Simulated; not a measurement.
The numbers below are computed, except where a source is named.
All-electron atom: the hafnium ion Hf4+ in [Xe] 4f13 6p1 (not the ground configuration).

Code: a radial shooting solver on a logarithmic mesh with Libxc functionals. Model: Dirac Kohn-Sham, XLYP, spin-unpolarised, spherical densities, finite nucleus; open shells fill j = l - 1/2 first; Fermi nuclear charge, rms radius 5.347 fm.

Energy parts (eV):
total: -410712.39
kinetic: 459297.20
electron-nucleus: -1018976.09
Hartree: 157390.70
exchange-correlation: -8424.20

Orbitals (lengths in bohr, moments of r in powers of bohr; r(90%) holds 90 % of the orbital's charge):
[
 {"orbital": "1s1/2", "occ.": "2", "eigenvalue (eV)": "-65244.41", "<r>": "0.01899", "r(90%)": "0.0345", "<r^4>": "6.625e-07", "small-component weight": "7.33e-02"},
 {"orbital": "2s1/2", "occ.": "2", "eigenvalue (eV)": "-11197.89", "<r>": "0.07977", "r(90%)": "0.125", "<r^4>": "0.0001002", "small-component weight": "1.65e-02"},
 {"orbital": "2p1/2", "occ.": "2", "eigenvalue (eV)": "-10699.62", "<r>": "0.06612", "r(90%)": "0.110", "<r^4>": "0.00006066", "small-component weight": "1.66e-02"},
 {"orbital": "2p3/2", "occ.": "4", "eigenvalue (eV)": "-9507.401", "<r>": "0.07384", "r(90%)": "0.120", "<r^4>": "0.00008641", "small-component weight": "1.51e-02"},
 {"orbital": "3s1/2", "occ.": "2", "eigenvalue (eV)": "-2594.993", "<r>": "0.2082", "r(90%)": "0.306", "<r^4>": "0.003733", "small-component weight": "5.41e-03"},
 {"orbital": "3p1/2", "occ.": "2", "eigenvalue (eV)": "-2373.587", "<r>": "0.1981", "r(90%)": "0.298", "<r^4>": "0.003311", "small-component weight": "5.35e-03"},
 {"orbital": "3p3/2", "occ.": "4", "eigenvalue (eV)": "-2118.132", "<r>": "0.2125", "r(90%)": "0.318", "<r^4>": "0.004305", "small-component weight": "4.92e-03"},
 {"orbital": "3d3/2", "occ.": "4", "eigenvalue (eV)": "-1742.476", "<r>": "0.1863", "r(90%)": "0.290", "<r^4>": "0.002954", "small-component weight": "4.80e-03"},
 {"orbital": "3d5/2", "occ.": "6", "eigenvalue (eV)": "-1686.764", "<r>": "0.1908", "r(90%)": "0.296", "<r^4>": "0.003201", "small-component weight": "4.68e-03"},
 {"orbital": "4s1/2", "occ.": "2", "eigenvalue (eV)": "-567.0570", "<r>": "0.4676", "r(90%)": "0.672", "<r^4>": "0.08878", "small-component weight": "1.77e-03"},
 {"orbital": "4p1/2", "occ.": "2", "eigenvalue (eV)": "-476.2295", "<r>": "0.4738", "r(90%)": "0.690", "<r^4>": "0.09780", "small-component weight": "1.68e-03"},
 {"orbital": "4p3/2", "occ.": "4", "eigenvalue (eV)": "-417.5035", "<r>": "0.5065", "r(90%)": "0.737", "<r^4>": "0.1274", "small-component weight": "1.52e-03"},
 {"orbital": "4d3/2", "occ.": "4", "eigenvalue (eV)": "-267.9627", "<r>": "0.5265", "r(90%)": "0.790", "<r^4>": "0.1675", "small-component weight": "1.33e-03"},
 {"orbital": "4d5/2", "occ.": "6", "eigenvalue (eV)": "-257.1666", "<r>": "0.5378", "r(90%)": "0.807", "<r^4>": "0.1823", "small-component weight": "1.28e-03"},
 {"orbital": "4f5/2", "occ.": "6", "eigenvalue (eV)": "-72.0167", "<r>": "0.6400", "r(90%)": "1.07", "<r^4>": "0.6206", "small-component weight": "8.81e-04"},
 {"orbital": "4f7/2", "occ.": "7", "eigenvalue (eV)": "-70.1771", "<r>": "0.6496", "r(90%)": "1.08", "<r^4>": "0.6629", "small-component weight": "8.62e-04"},
 {"orbital": "5s1/2", "occ.": "2", "eigenvalue (eV)": "-116.7382", "<r>": "1.105", "r(90%)": "1.58", "<r^4>": "2.725", "small-component weight": "3.97e-04"},
 {"orbital": "5p1/2", "occ.": "2", "eigenvalue (eV)": "-89.8284", "<r>": "1.209", "r(90%)": "1.75", "<r^4>": "4.057", "small-component weight": "3.31e-04"},
 {"orbital": "5p3/2", "occ.": "4", "eigenvalue (eV)": "-81.0131", "<r>": "1.298", "r(90%)": "1.88", "<r^4>": "5.373", "small-component weight": "2.90e-04"},
 {"orbital": "6p1/2", "occ.": "1", "eigenvalue (eV)": "-31.5909", "<r>": "2.833", "r(90%)": "4.01", "<r^4>": "112.2", "small-component weight": "7.70e-05"},
 {"orbital": "6p3/2", "occ.": "0", "eigenvalue (eV)": "-29.8579", "<r>": "2.985", "r(90%)": "4.22", "<r^4>": "137.5", "small-component weight": "7.13e-05"}
]

The highest occupied level is 6p1/2 at -31.591 eV. The density falls to 0.001 e/bohr^3 at r = 3.89 bohr.

Time and hardware: the run behind this took 0.19 s of wall time on one thread (processor not recorded).
